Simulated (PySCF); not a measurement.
Start geometry of `C[SiH2]n1cccc1F` from GFN2-xTB (Å):
```
atom  x, y, z in Å
C1    -2.4086    0.1764   -0.7905
Si2   -1.3472   -0.7728    0.4576
N3     0.3119   -0.1893    0.3330
C4     1.0857    0.4189    1.2895
C5     2.3119    0.7063    0.7750
C6     2.3237    0.2588   -0.5710
C7     1.0908   -0.2706   -0.7772
F8     0.5771   -0.8376   -1.8816
H9    -2.0562    0.0156   -1.8062
H10   -3.4438   -0.1479   -0.7460
H11   -2.3876    1.2470   -0.5998
H12   -1.3051   -2.2089    0.1792
H13   -1.7004   -0.4860    1.8481
H14    0.6868    0.5950    2.2675
H15    3.1255    1.1818    1.2855
H16    3.1280    0.3225   -1.2746
```

What comes out of this run: PBE0-D3(BJ)/def2-SVP geometry optimisation, gas phase (PySCF 2.14.0)?

```
atom  x, y, z in Å
C1    -2.8571   -0.1348   -0.7087
Si2   -1.7545   -1.0183    0.5078
N3    -0.0761   -0.4315    0.3455
C4     0.6961    0.2085    1.3068
C5     1.9207    0.5077    0.7650
C6     1.9284    0.0412   -0.5868
C7     0.6951   -0.5166   -0.7777
F8     0.1737   -1.0990   -1.8501
H9    -2.5062   -0.3202   -1.7351
H10   -3.8954   -0.4921   -0.6278
H11   -2.8445    0.9504   -0.5273
H12   -1.7691   -2.4916    0.2819
H13   -2.0995   -0.7165    1.9251
H14    0.2968    0.3936    2.3012
H15    2.7383    1.0107    1.2778
H16    2.7287    0.1049   -1.3195
```

The energy falls by 9.2 kJ/mol over 8 energy and gradient evaluations, the largest force component goes from 0.0203 to 2.6e-04 Eh/bohr, and the atoms move by 0.038 Å rms after alignment. The bond that changes most is C1–Si2 (Si-methyl carbon to SiH2 silicon), which shortens by 0.029 Å. Bonds longer at the end by more than 0.005 Å: 14 of 16; shorter: 2. Among the angles that change most is H12–Si2–H13, from 112.3° to 110.0°. Rotational constants go from 3008, 1382, 1058 to 3009, 1358, 1040 MHz. The orientation of the end geometry is arbitrary; only internal coordinates are fixed.

The run used 156 basis functions and 50 SCF cycles in all. The run took about 3 min of CPU time (one thread, shared machine).

Whether it is a minimum is left open (no frequencies). The numbers are those of one conformer.
